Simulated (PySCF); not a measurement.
C8H9Cl: core ionisation energies

Species: 1-chloro-3-ethylbenzene, C₈H₉Cl.
SMILES with atom numbers: `[CH3:1][CH2:2][c:3]1[cH:4][cH:5][cH:6][c:7]([Cl:8])[cH:9]1`

Method: delta-SCF UKS SCAN, pcX-2 on the ionised atom, pcseg-1 elsewhere, spin-free X2C (PySCF). Vertical ΔSCF values, vacuum level as zero.

Problem. List the computed XPS lines with their assignment.

Solution. 
| atom(s) | bonded to | level | binding energy (eV) | 2p1/2 (eV) | above the level's lowest (eV) | count |
| --- | --- | --- | --- | --- | --- | --- |
| C2 | 2 C and 2 H | C 1s | 290.81 | – | +0.67 | 1 |
| C3 | 2 C (aromatic in the SMILES) and C | C 1s | 290.46 | – | +0.32 | 1 |
| C4 | 2 C (aromatic in the SMILES) and H | C 1s | 290.14 | – | 0.00 | 1 |
| C5 | 2 C (aromatic in the SMILES) and H | C 1s | 290.41 | – | +0.27 | 1 |
| C6 | 2 C (aromatic in the SMILES) and H | C 1s | 290.29 | – | +0.15 | 1 |
| C7 | Cl and 2 C (aromatic in the SMILES) | C 1s | 291.66 | – | +1.52 | 1 |
| Cl8 | C | Cl 2p3/2 | 206.02 | 207.67 | 0.00 | 1 |
| Cl8 | C | Cl 1s | 2828.63 | – | 0.00 | 1 |
| C9 | 2 C (aromatic in the SMILES) and H | C 1s | 290.26 | – | +0.12 | 1 |

Lowest listed C 1s: C4, bonded to 2 C (aromatic in the SMILES) and H. Highest, 1.52 eV above it: C7, bonded to Cl and 2 C (aromatic in the SMILES). Summing the Pauling electronegativity differences to the bonded atoms, each weighted by its formal bond order, gives -0.35 for the lowest site and +0.61 for the highest; no listed site has a larger sum than the highest. The smallest sum, -0.70, belongs to C2, 0.67 eV above the lowest. The values 290.26 and 290.29 eV lie too close for their order to be trusted.

Problem. Which photon energy gives electrons from C 1s of C3 a kinetic energy of 100 eV, and what is their de Broglie wavelength?

Solution. hν = 290.46 + 100 = 390.46 eV, recoil neglected; λ = 12.264 Å/√(E/eV) = 1.23 Å.

Problem. What is the longest wavelength that can ionise C 1s of C3 vertically?

Solution. λ = hc/E = 12398.42 eV Å / 290.46 eV = 42.685 Å.

The list is incomplete; no value stands for C 1s of C1. Spin contamination (⟨S²⟩ against 0.75 for a pure doublet) is marked for C 1s of C3 (0.85), which makes this value less certain. Spin–orbit coupling isn't in the SCF: each 2p doublet comes from a relaxed spin-free hole plus a matrix of the shell (mean-field spin–orbit coupling and the ground-state 2p splitting), with 2p3/2 averaged over its two sublevels. 2p1/2 minus 2p3/2 (ligand field included): Cl 1.65 eV. One conformer (not necessarily the lowest) at the PBE0-D3(BJ)/def2-SVP geometry, without solvent, vibrations or thermal averaging.

Conformer computed: `[CH3:1][CH2:2][c:3]1[cH:4][cH:5][cH:6][c:7]([Cl:8])[cH:9]1`: C1–C2–C3–C4 -89°.

Run time: the PySCF run behind this (18 atoms in its input) took 6.2 min (wall time) on one thread (processor not recorded).
